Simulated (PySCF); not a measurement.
## Gas-phase XPS of GaH2(NMe2), computed

Species: GaH2(NMe2), C2H8GaN.
Geometry (PBE0-D3(BJ)/def2-SVP, Å), atoms numbered from 1 in this order:
```xyz
12
C2H8GaN angstrom
Ga     0.9618    1.6295   -0.0032
H      1.7426    1.9616   -1.3163
H      0.8708    2.4821    1.3044
N      0.0465    0.0511    0.0054
C     -0.7216   -0.4108    1.1314
C      0.0159   -0.8496   -1.1170
H     -1.7894   -0.5560    0.8711
H     -0.6764    0.3104    1.9613
H     -0.3520   -1.3844    1.5117
H      0.6178   -0.4595   -1.9512
H      0.4148   -1.8502   -0.8546
H     -1.0153   -1.0067   -1.4921
```

Level of theory: PySCF, delta-SCF UKS SCAN, pcX-2 on the ionised atom, pcseg-1 elsewhere, spin-free X2C. These are vertical core ionisation energies against the vacuum level, from separate self-consistent calculations with and without the core hole.

Q: Give the core binding energies atom by atom.

A: 
```tsv
atom(s)	environment	level	binding energy (eV)	count
C5/C6	carbon bonded to N and 3 H	C 1s	291.33	2
N4	nitrogen bonded to 2 C and Ga	N 1s	404.00	1
```

Q: What is the longest wavelength that can ionise C 1s of C5/C6 vertically?

A: λ = hc/E = 12398.42 eV Å / 291.33 eV = 42.558 Å.

Atoms equivalent by their bonding share one computed value, that of the first of them. No level of gallium is listed. Isolated species at its PBE0-D3(BJ)/def2-SVP geometry, gas phase.

On Arm Neoverse V1, one thread, no GPU, shared host with 32 logical CPUs at a one-minute load of 24, this took 15 s and 0.53 GiB of memory at its peak.
